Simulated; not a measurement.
Reactions of `O[SiH2]C[Si](O)(F)F`.

Program: an electronic-structure code. Geometries: PBE0-D4/def2-TZVP. ΔE: electronic, gas phase. CCSD(T)/CBS adds triple-zeta CCSD(T) − MP2 to the extrapolated MP2 energy (def2 sets, frozen cores). This one scheme is used for every species, atoms too. DFT in def2-TZVPP. No spin–orbit coupling; open shells (•) take unrestricted orbitals. Spin–orbit coupling would lower the free atoms: a little for C, F, O, Si. One conformer a species, not always the lowest.

| reaction | PBE0-D4 (kJ/mol) | r2SCAN-D4 (kJ/mol) | ωB97X-V (kJ/mol) | MP2/CBS(def2) (kJ/mol) | CCSD(T)/CBS(def2) (kJ/mol) |
| --- | --- | --- | --- | --- | --- |
| `O[SiH2]C[Si](O)(F)F` → `[CH2][Si](O)(F)F`• + `O[SiH2]`• | 397 | 381 | 412 | 427 | 412 |
| `O[SiH2]C[Si](O)(F)F` + CH₃NH₂ → `N[Si](O)(F)F` + `CC[SiH2]O` | -68 | -72 | -70 | -78 | -75 |
| `O[SiH2]C[Si](O)(F)F` + CH₃SH → `CSC[SiH2]O` + `O[SiH](F)F` | 74 | 76 | 74 | 68 | 71 |
| `O[SiH2]C[Si](O)(F)F` + CH₃OH → `CO[Si](O)(F)F` + `C[SiH2]O` | -77 | -86 | -85 | -86 | -87 |
| `O[SiH2]C[Si](O)(F)F` → C• + 2 F• + 6 H• + 2 O• + 2 Si• | 5174 | 5240 | 5244 | 5404 | 5263 |
| `O[SiH2]C[Si](O)(F)F` → `C[Si](O)(F)F` + `O[SiH]` | 210 | 216 | 209 | 218 | 201 |
| `O[SiH2]C[Si](O)(F)F` + NH₃ → `N[Si](O)(F)F` + `C[SiH2]O` | -38 | -42 | -42 | -43 | -42 |
| `O[SiH2]C[Si](O)(F)F` + `N[SiH](O)F` → `O[SiH](F)N[Si](O)(F)F` + `C[SiH2]O` | -47 | -52 | -50 | -51 | -52 |
| `O[SiH2]C[Si](O)(F)F` + `[SiH3][SiH2]S` → `O[SiH2]S[SiH2][SiH3]` + `C[Si](O)(F)F` | -61 | -60 | -56 | -64 | -59 |
| `O[SiH2]C[Si](O)(F)F` + H₂O → `OC[SiH2]O` + `O[SiH](F)F` | 147 | 146 | 139 | 157 | 149 |

Largest T1 diagnostic: 0.016, for `O[SiH]`.

Wall times of runs on species here (3 to 13 atoms): PBE0-D4/def2-TZVPP single point (21 runs), 0.2 to 6.5 s each on 2 to 4 threads, plus one NVIDIA H100 GPU for 2 of the runs; PBE0-D4/def2-TZVP vibrational analysis (18 runs), 0.8 s to 3.4 min each on 2 to 4 threads. They ran on various AMD EPYC, Arm Neoverse and Intel Xeon processors (where recorded). Some hosts and some GPUs were shared, and the program was a development build.
